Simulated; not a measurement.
Reactions of BFH4SeSi (`B[Se][SiH2]F`).

Program: an electronic-structure code. Geometries: PBE0-D4/def2-TZVP. ΔE: electronic, gas phase. CCSD(T)/CBS is the MP2 limit (def2-TZVPP, def2-QZVPP) plus CCSD(T) − MP2 in def2-TZVPP, frozen cores. This one scheme is used for every species. DFT in def2-TZVPP. Elements past krypton have def2 core potentials. For I, Se outer-core shells are correlated without core-valence functions, which leaves a few kJ/mol of doubt a bond. Scalar relativity is left out up to krypton. Each species was taken in one conformer, which may not be the lowest.

| reaction | MP2/CBS(def2) (kJ/mol) | ωB97X-V (kJ/mol) | PBE0-D4 (kJ/mol) | r2SCAN-D4 (kJ/mol) |
| --- | --- | --- | --- | --- |
| `B[Se][SiH2]F` + `NCS` → `BNCS` + `F[SiH2][SeH]` | -69 | -77 | -74 | -76 |
| `B[Se][SiH2]F` + SiH₄ → `B[Se][SiH2][SiH3]` + H–F | 129 | 131 | 110 | 127 |
| `B[Se][SiH2]F` + HI → `F[SiH2]I` + `B[SeH]` | -31 | -28 | -28 | -29 |
| `B[Se][SiH2]F` + `[SiH3]S` → `F[SiH2]S[SiH3]` + `B[SeH]` | -12 | -14 | -14 | -16 |
| `B[Se][SiH2]F` + ethanol → `B[Se]C(C)O` + `F[SiH3]` | 84 | 85 | 87 | 82 |
| `B[Se][SiH2]F` + H₂ → `B[SeH]` + `F[SiH3]` | 52 | 36 | 42 | 44 |
| `B[Se][SiH2]F` + CH₄ → `B[Se][SiH2]C` + H–F | 130 | 136 | 125 | 137 |
| `B[Se][SiH2]F` → `B[SeH]` + `F[SiH]` | 286 | 267 | 272 | 279 |
| `B[Se][SiH2]F` + `N[SiH](O)O` → `O[SiH](O)N[SiH2]F` + `B[SeH]` | -17 | -24 | -17 | -22 |
| `B[Se][SiH2]F` + `N=C(N)F` → `BNC(=N)F` + `F[SiH2][SeH]` | -33 | -41 | -35 | -36 |

(1) Give the CCSD(T)/CBS values in the same order. (An estimate is asked.)

Largest T1 diagnostic: 0.015, for `F[SiH]`.

Results:

(1) The program gave: -71, 125, -28, -12, 84, 42, 131, 263, -21, -38 kJ/mol.

Wall-clock times of runs on species here (2 to 12 atoms): PBE0-D4/def2-TZVPP single point (23 runs), 0.05 to 14 s each on 2 to 4 threads, plus one NVIDIA H100 GPU for one of the runs; PBE0-D4/def2-TZVP vibrational analysis (19 runs), 0.15 s to 8.5 min each on 2 to 4 threads. They ran on various AMD EPYC, Arm Neoverse and Intel Xeon processors (where recorded). Some hosts and some GPUs were shared with other jobs. The program was a development build.
